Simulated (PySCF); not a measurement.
BH₂Cl, SMILES BCl. Atoms are numbered in the order given.

```xyz
4

B      0.0000     0.0000     1.1875
H      0.0000    -1.0456     1.7459
H      0.0000     1.0456     1.7459
Cl     0.0000     0.0000    -0.5547
```

Geometry: B3LYP-D3(BJ)/def2-TZVP.

Calculation: B3LYP/pcJ-1 (PySCF).

Isotropic couplings with Fermi-contact, spin-dipole and both spin-orbit terms, one fixed conformer, no vibrational averaging. Isotopes: 11B, 1H.

Estimate the spin–spin coupling constants. (An estimate is asked for; the answer gives what the named calculation found.)


```json
[
 {"pair": "B1–H2", "bonds apart": "1", "J (Hz)": "167.6"},
 {"pair": "B1–H3", "bonds apart": "1", "J (Hz)": "167.6"},
 {"pair": "H2–H3", "bonds apart": "2", "J (Hz)": "16.5"}
]
```
